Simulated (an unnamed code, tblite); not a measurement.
Series InMe2X: vertical triplet (eV) at several levels, gas phase, relaxed structures; the unnamed code, xTB through tblite. Core potentials for I, In, Te in the def2 sets, no spin–orbit coupling. xTB has no spin-polarisation term. A dash marks a value that wasn't run or was left out as unsound. The structures are stationary points that may keep the symmetry of their start. Remarks come from the PBE and PBE0 runs and from stability tests at other levels; not every state was tested. HOMO above LUMO (over both spins in singlets and doublets, within one spin in higher multiplets; at PBE or PBE0), or a gap under 0.15 eV within one spin, warns that the state may not be the lowest or that an electron is smeared out.

```csv
species,state,geometry,GFN1-xTB,GFN2-xTB,PBE-D4/def2-TZVP,r2SCAN-D4/def2-TZVP,PBE0-D4/def2-TZVP,remarks
InMe2H (C2H7In),singlet,r2SCAN-D4/def2-SVP,5.69,4.44,–,4.11,4.33,"gap within one spin near zero at PBE or PBE0 (triplet), HOMO above LUMO (triplet)"
InMe2Br (C2H6BrIn),singlet,r2SCAN-D4/def2-SVP,4.60,3.81,4.28,4.36,4.62,–
InMe2F (C2H6FIn),singlet,B3LYP-D4/def2-SVP,4.75,3.85,4.60,4.68,4.91,gap within one spin near zero at PBE or PBE0 (triplet)
InMe2I (C2H6IIn),singlet,PBE0-D4/def2-SVP,4.56,3.86,4.01,4.09,4.33,–
InMe2Cl (C2H6ClIn),singlet,PBE0-D4/def2-SVP,4.96,3.93,4.45,4.52,4.78,–
InMe2(OH) (C2H7InO),singlet,PBE-D4/def2-SVP,4.93,3.98,4.63,4.73,4.96,gap within one spin near zero at PBE or PBE0 (triplet)
InMe2(PH2) (C2H8InP),singlet,PBE0-D4/def2-SVP,4.32,3.49,3.73,3.71,3.87,gap within one spin near zero at PBE or PBE0 (triplet)
InMe2(NH2) (C2H8InN),singlet,r2SCAN-D4/def2-SVP,4.96,3.97,4.41,4.41,4.57,gap within one spin near zero at PBE or PBE0 (triplet)
InMe2(TeMe) (C3H9InTe),singlet,PBE-D4/def2-SVP,3.87,3.54,3.41,3.44,3.53,gap within one spin near zero at PBE or PBE0 (triplet)
InMe2Ph (C8H11In),singlet,PBE-D4/def2-SVP,4.01,3.80,3.76,3.83,3.97,–
InMe2(OiPr) (C5H13InO),singlet,PBE-D4/def2-SVP,4.91,3.83,4.30,4.35,4.63,gap within one spin near zero at PBE or PBE0 (triplet)
```

Over the 10 species that have every level, the mean is 4.59 at GFN1-xTB, 3.81 at GFN2-xTB, 4.16 at PBE-D4/def2-TZVP, 4.21 at r2SCAN-D4/def2-TZVP, 4.42 at PBE0-D4/def2-TZVP.

Run times on various AMD EPYC, Arm Neoverse and Intel Xeon processors: PBE0-D4/def2-TZVP single point in the unnamed code (33 runs, 10 to 20 atoms), 1.4 s to 7 min each on 2 to 4 threads; PBE0-D4/def2-SVP relaxation in the unnamed code (3 runs, 10 to 12 atoms), 11 to 58 s each on 2 to 4 threads; PBE-D4/def2-SVP relaxation in the unnamed code (4 runs, 11 to 20 atoms), 7 to 44 s each on 2 to 4 threads. The hosts were shared with other jobs. The unnamed code was a development build.
